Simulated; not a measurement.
Kinetic energies: the exact non-interacting value of the Kohn-Sham orbitals and orbital-free approximations, as 100 (|E| - |E exact|)/|E exact|, negative where the magnitude is too small. Species: Mg9+ [He] 2s1; Hg2+ [Xe] 4f14 5d10; Ra2+ [Rn]. All-electron calculation, non-relativistic Kohn-Sham, r2SCAN, spin-polarised, spherical densities, point nucleus; meta-GGA in the generalised Kohn-Sham scheme. Program: a radial shooting solver on a logarithmic mesh with Libxc functionals. Every spin shell is full or empty, so the densities are truly spherical. Functionals are evaluated on that one density, not self-consistently.

functional          Mg9+     Hg2+     Ra2+
exact (hartree)  150.066  18408.1  23093.5
Thomas-Fermi       -9.88    -4.61    -4.46
von Weizsacker     -6.70   -64.58   -65.71
TF + vW           +83.42   +30.81   +29.84
TF + vW/9          +0.49    -0.68    -0.64
TF + vW/5          +8.78    +2.47    +2.40
LC94               +0.29    +0.02    +0.05
revAPBEK           +1.05    +0.19    +0.20
Perdew 92          +0.51    -0.67    -0.64
Pearson            -3.98    -0.83    -0.79
LKT               +55.10   +15.93   +15.38
PG1               +47.88   +12.42   +11.98
DePristo-Kress     -0.08    -0.19    -0.18
Ernzerhof          +3.30    -0.47    -0.45

Time and hardware: 3 timed runs behind this took 0.13 to 0.4 s of wall time each, on one thread (processor not recorded).
